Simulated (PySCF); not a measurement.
All of these have the formula C5H11NO. Level of theory: TDDFT PBE0/def2-SVPD, vertical, gas phase, core orbitals frozen in the response (PySCF). Geometries: GFN2-xTB; one conformer of each isolated species. Triplets are in the Tamm–Dancoff approximation.

A. `CO/C=C\N(C)C`
B. `CNC(=O)C(C)C`
C. `CC(C)N(C)C=O`

Lowest singlet levels (six at most, fewer where fewer were computed) with oscillator strengths:

1. 5.80 eV (f 0.001); 6.52 eV (f 0.001); 6.86 eV (f 0.084); 7.09 eV (f 0.141); 7.29 eV (f 0.005); 7.44 eV (f 0.001); T1 5.07 eV
2. 4.68 eV (f 0.045); 5.27 eV (f 0.015); 5.46 eV (f 0.111); 5.84 eV (f 0.266); 5.94 eV (f 0.006); 6.38 eV (f 0.010); T1 3.76 eV
3. 5.88 eV (f 0.002); 6.50 eV (f 0.001); 6.63 eV (f 0.003); 7.29 eV (f 0.132); 7.53 eV (f 0.006); 7.55 eV (f 0.028); T1 5.38 eV

**Question.** Match each spectrum to its molecule.

**Answer.** 1 = C, 2 = A, 3 = B.
- A: S1 at 4.68 eV, HOMO→LUMO (92%); Löwdin shares by element: HOMO carbon 38% or more, nitrogen 28%, oxygen 15% (atoms not listed hold the other 19%); LUMO carbon 47% or more (atoms not listed hold the other 53%); HOMO -5.07 and LUMO 0.70 eV.
- B: S1 at 5.88 eV, HOMO→LUMO+1 (86%); S1 has the pattern of n→π* at C=O; HOMO -7.26 and LUMO 0.40 eV.
- C: S1 at 5.80 eV, HOMO-1→LUMO+1 (98%); S1 has the pattern of n→π* at C=O; HOMO -7.11 and LUMO 0.48 eV.
B and C have S1 within 0.09 eV of each other; their strongest listed levels stand at 7.29 eV (f 0.132) and 7.09 eV (f 0.141).

Timing: 3 timed runs behind this (TDDFT PBE0/def2-SVPD; inputs of 18 atoms) took 17 to 33 s of wall time each, on one thread of various AMD EPYC and Arm Neoverse processors. The hosts were shared with other jobs.
